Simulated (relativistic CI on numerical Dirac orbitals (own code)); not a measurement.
Calculated levels, Fl43+

Computed by Dirac-Coulomb-Breit CI, KLI orbitals optimised for each configuration, a model potential for QED, unscaled Slater integrals (own radial code, finite nucleus).

CI space (outside the closed core [Kr] 4d10 4f14): 5s2 5p6 5d3, 5s2 5p6 5d2 5f, 5s2 5p5 5d4, 5s2 5p6 5d2 5g, 5s2 5p6 5d2 6s, 5s 5p6 5d4, 5s2 5p6 5d 5f 6s, 5s2 5p6 5d2 6p, 5s 5p6 5d3 5f, 5s2 5p6 5d 5f 5g, 5s2 5p6 5d 5f2, 5s2 5p6 5f3, 5s2 5p6 5f2 5g, 5s2 5p6 5f2 6s, 5s2 5p6 5f2 6p, 5s2 5p6 5d 5g2, 5s2 5p6 5f 5g2, 5s2 5p6 5g3, 5s2 5p6 5g2 6s, 5s2 5p6 5g2 6p, 5s2 5p6 5d 6s2, 5s2 5p6 5f 6s2, 5s2 5p6 5g 6s2, 5s2 5p6 6s2 6p, 5s2 5p6 5d 5f 6p, 5s2 5p6 5f 5g 6p, 5s2 5p6 5f 6s 6p, 5s2 5p6 5f 6p2, 5p6 5d5, 5p5 5d6. Double excitations out of closed p, d and f shells are left out; levels of such configurations are missing from the list, as are those of other unlisted configurations, and high levels can miss mixing partners. These lack a partner that the ground configuration has and come out too high: 5s 5p6 5d3 5f.

The lowest level is 5s2 5p6 5d3 2D_3/2, with 42 % of that term; Hund's rules for 5s2 5p6 5d3 give 4F with J = 3/2, of which the calculation keeps J, while another term leads.

| No. | Configuration | Term | J | E (eV) | % | Next component (%) | Landé g |
| --- | --- | --- | --- | --- | --- | --- | --- |
| 1 | 5s2 5p6 5d3 | 2D | 3/2 | 0.000 | 42 | 39 4F | 0.759 |
| 2 | 5s2 5p6 5d3 | 4F | 5/2 | 42.203 | 79 | 19 2D | 1.064 |
| 3 | 5s2 5p6 5d3 | 4P | 3/2 | 43.938 | 38 | 34 4F | 1.157 |
| 4 | 5s2 5p6 5d3 | 4P | 1/2 | 45.852 | 56 | 44 2P | 1.778 |
| 5 | 5s2 5p6 5d3 | 2G | 7/2 | 46.136 | 50 | 26 4F | 1.035 |
| 6 | 5s2 5p6 5d3 | 2H | 9/2 | 46.144 | 49 | 41 2G | 1.028 |
| 7 | 5s2 5p6 5d3 | 2D | 5/2 | 54.171 | 51 | 24 2F | 1.208 |
| 8 | 5s2 5p6 5d3 | 4F | 7/2 | 87.410 | 72 | 26 2G | 1.142 |
| 9 | 5s2 5p6 5d3 | 4F | 9/2 | 89.473 | 48 | 40 2H | 1.133 |
| 10 | 5s2 5p6 5d3 | 4P | 3/2 | 90.439 | 40 | 36 2D | 1.098 |
| 11 | 5s2 5p6 5d3 | 2P | 1/2 | 91.496 | 56 | 44 4P | 1.549 |
| 12 | 5s2 5p6 5d3 | 4P | 5/2 | 91.704 | 48 | 30 2D | 1.337 |
| 13 | 5s2 5p6 5d3 | 2H | 11/2 | 92.942 | 100 |  | 1.086 |
| 14 | 5s2 5p6 5d3 | 2F | 5/2 | 95.346 | 44 | 43 2D | 1.076 |
| 15 | 5s2 5p6 5d3 | 2F | 7/2 | 95.389 | 74 | 24 2G | 1.079 |
| 16 | 5s2 5p6 5d3 | 2D | 3/2 | 102.027 | 84 | 12 2P | 0.855 |
| 17 | 5s2 5p6 5d3 | 2G | 9/2 | 134.530 | 47 | 42 4F | 1.179 |
| 18 | 5s2 5p6 5d3 | 2P | 3/2 | 138.538 | 45 | 36 2D | 1.173 |
| 19 | 5s2 5p6 5d3 | 2D | 5/2 | 141.901 | 57 | 21 2F | 1.179 |
| 20 | 5p5 5d4(3P) | 4P° | 3/2 | 173.588 | 20 | 19 4D° | 1.406 |
| 21 | 5p5 5d4(3P) | 4D° | 5/2 | 212.461 | 28 | 23 6D° | 1.474 |
| 22 | 5p5 5d4(5D) | 4P° | 1/2 | 215.905 | 27 | 25 2P° | 1.700 |
| 23 | 5p5 5d4(3P) | 4D° | 7/2 | 216.360 | 24 | 23 2F° | 1.238 |
| 24 | 5p5 5d4(3P) | 2D° | 3/2 | 216.500 | 26 | 22 4F° | 1.295 |
| 25 | 5p5 5d4(3F) | 4F° | 9/2 | 216.582 | 28 | 21 4G° | 1.192 |
| 26 | 5p5 5d4(3F) | 4G° | 11/2 | 218.894 | 30 | 29 2H° | 1.144 |
| 27 | 5p5 5d4(1G) | 2G° | 7/2 | 219.502 | 22 | 20 2F° | 1.091 |
| 28 | 5p5 5d4(1G) | 2F° | 5/2 | 221.396 | 23 | 22 4F° | 1.047 |
| 29 | 5p5 5d4(3F) | 4D° | 3/2 | 223.026 | 22 | 18 4P° | 1.389 |
| 30 | 5p5 5d4(3F) | 4D° | 5/2 | 224.196 | 24 | 18 4F° | 1.241 |
| 31 | 5p5 5d4(3F) | 2G° | 9/2 | 225.748 | 32 | 21 4F° | 1.119 |
| 32 | 5p5 5d4(3D) | 2F° | 7/2 | 226.793 | 24 | 24 4F° | 1.138 |
| 33 | 5p5 5d4(1G) | 2F° | 5/2 | 230.256 | 32 | 28 4G° | 0.850 |
| 34 | 5p5 5d4(1F) | 2D° | 3/2 | 234.268 | 33 | 25 4F° | 0.830 |
| 35 | 5p5 5d4(5D) | 4D° | 1/2 | 234.683 | 34 | 28 2P° | 0.704 |
| 36 | 5p5 5d4(5D) | 6D° | 7/2 | 255.375 | 30 | 18 6F° | 1.355 |
| 37 | 5p5 5d4(5D) | 6D° | 9/2 | 256.164 | 27 | 15 4H° | 1.251 |
| 38 | 5d2(3F) 5f | 4H° | 7/2 | 256.704 | 42 | 38 2G° | 0.840 |
| 39 | 5d2(3F) 5f | 4I° | 9/2 | 257.413 | 53 | 32 2H° | 0.834 |
| 40 | 5p5 5d4(5D) | 6D° | 3/2 | 257.587 | 22 | 19 2P° | 1.468 |
| 41 | 5p5 5d4(5D) | 4P° | 1/2 | 258.139 | 33 | 28 4D° | 1.565 |
| 42 | 5p5 5d4(3F) | 4G° | 11/2 | 258.923 | 34 | 22 4H° | 1.194 |
| 43 | 5p5 5d4(5D) | 4F° | 5/2 | 259.646 | 23 | 23 6P° | 1.341 |
| 44 | 5p5 5d4(3D) | 4D° | 7/2 | 259.907 | 29 | 18 4F° | 1.149 |
| 45 | 5p5 5d4(3F) | 4D° | 5/2 | 260.607 | 36 | 13 4F° | 1.273 |
| 46 | 5p5 5d4(3H) | 4I° | 13/2 | 261.272 | 45 | 44 4H° | 1.152 |
| 47 | 5p5 5d4(3H) | 4H° | 9/2 | 262.054 | 26 | 19 4F° | 1.137 |
| 48 | 5p5 5d4(3G) | 4G° | 11/2 | 262.128 | 30 | 26 2I° | 1.156 |
| 49 | 5p5 5d4(3G) | 4F° | 7/2 | 262.311 | 27 | 24 4G° | 1.177 |
| 50 | 5p5 5d4(3D) | 4P° | 3/2 | 262.327 | 26 | 23 4F° | 1.295 |
| 51 | 5p5 5d4(3F) | 4F° | 5/2 | 263.024 | 21 | 20 2D° | 1.108 |
| 52 | 5p5 5d4(1I) | 2K° | 15/2 | 263.125 | 54 | 46 4I° | 1.123 |
| 53 | 5p5 5d4(3F) | 2G° | 9/2 | 263.409 | 27 | 25 4G° | 1.099 |
| 54 | 5p5 5d4(3P) | 4D° | 7/2 | 264.099 | 21 | 20 2G° | 1.157 |
| 55 | 5p5 5d4(1G) | 2H° | 11/2 | 264.188 | 46 | 15 4H° | 1.081 |
| 56 | 5p5 5d4(1G) | 2G° | 9/2 | 265.168 | 32 | 24 4G° | 1.123 |
| 57 | 5p5 5d4(1G) | 2F° | 5/2 | 265.611 | 38 | 18 4G° | 1.023 |
| 58 | 5d2(1D) 5f | 2P° | 1/2 | 265.702 | 37 | 19 4D° | 0.844 |
| 59 | 5p5 5d4(1I) | 2I° | 13/2 | 266.945 | 56 | 28 4H° | 1.097 |
| 60 | 5p5 5d4(3P) | 4D° | 7/2 | 266.992 | 29 | 18 2F° | 1.190 |
| 61 | 5p5 5d4(3F) | 4F° | 3/2 | 267.343 | 31 | 26 2D° | 1.045 |
| 62 | 5d2(1S) 5f | 2F° | 5/2 | 267.878 | 36 | 27 4G° | 0.878 |
| 63 | 5p5 5d4(3F) | 4G° | 11/2 | 269.634 | 46 | 23 2H° | 1.169 |
| 64 | 5p5 5d4(3D) | 2D° | 3/2 | 270.073 | 33 | 19 4F° | 1.137 |
| 65 | 5p5 5d4(1G) | 2F° | 5/2 | 271.282 | 26 | 17 4F° | 1.155 |
| 66 | 5p5 5d4(3H) | 2H° | 9/2 | 271.398 | 25 | 20 4F° | 1.098 |
| 67 | 5p5 5d4(3F) | 4D° | 1/2 | 272.268 | 59 | 14 2P° | 0.646 |
| 68 | 5p5 5d4(3F) | 4D° | 3/2 | 272.736 | 27 | 20 4F° | 1.062 |
| 69 | 5p5 5d4(3P) | 2D° | 5/2 | 273.016 | 23 | 23 2F° | 1.147 |
| 70 | 5p5 5d4(3P) | 4D° | 7/2 | 274.019 | 24 | 20 2F° | 1.163 |

Energies count from the lowest computed level; ° marks odd parity. Percentages are summed over parent terms; the parents shown are those of the largest component, closed shells are left out there.

The mean weight of the leading LS term, summed over parents, in these 70 levels is 38 %, and that of the leading jj configuration (from the same eigenvectors) 95 %, so jj coupling describes them better and the LS labels are nominal.

At this charge energies of transitions that change n are usually good to better than 1 %, and those within a shell (Δn = 0) to a few per cent.

LS names give the leading component of a level, which can be under half, so a name can repeat, a term be missing and a line seem to break the LS rules.

Timing: the calculation behind this took 3.1 s (wall time) on one thread of Intel Xeon Platinum 8488C (Sapphire Rapids). The host was shared, so the time is rough.
